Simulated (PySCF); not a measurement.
A GIAO shielding run with PySCF 2.14.0 with density-fitted response routines (density fitting, non-relativistic, gas phase) on SMILES [GeH3][GeH3], Ge$_{2}$H$_{6}$:

```
{"job": {"kind": "nmr", "xc": "wB97X-D", "basis": "pcSseg-2", "pop": false}, "charge": 0, "multiplicity": 1}
Ge    -1.203104     0.118776    -0.024261
Ge     1.207726    -0.112150     0.011728
H     -1.805938    -0.760570    -1.135167
H     -1.598782     1.583299    -0.287175
H     -1.799856    -0.317438     1.326464
H      1.600239    -1.509967     0.524368
H      1.833599     0.945634     0.939051
H      1.784236     0.071246    -1.404128
```

Hardware: 1 thread of an Arm Neoverse V1, shared host.

Q: How large is the calculation?

A: 70 electrons, 210 basis functions and 808 auxiliary functions.

Q: How long does it take?

A: 28 s of wall time, with 10 SCF cycles and 5 response iterations. Times on a shared host scatter by some tens of per cent.

Q: And these other runs on the same molecule and hardware: GIAO shielding at B3LYP/pcSseg-2; GIAO shielding at PBE0/pcSseg-1; GIAO shielding at B97-2/pcSseg-2; GIAO shielding at BHandHLYP/pcSseg-2; GIAO shielding at CAM-B3LYP/pcSseg-2; GIAO shielding at LC-wPBE/pcSseg-2?

A: B3LYP/pcSseg-2: 210 functions, 16 s; PBE0/pcSseg-1: 112 functions, 6.3 s; B97-2/pcSseg-2: 210 functions, 26 s; BHandHLYP/pcSseg-2: 210 functions, 28 s; CAM-B3LYP/pcSseg-2: 210 functions, 38 s; LC-wPBE/pcSseg-2: 210 functions, 36 s.
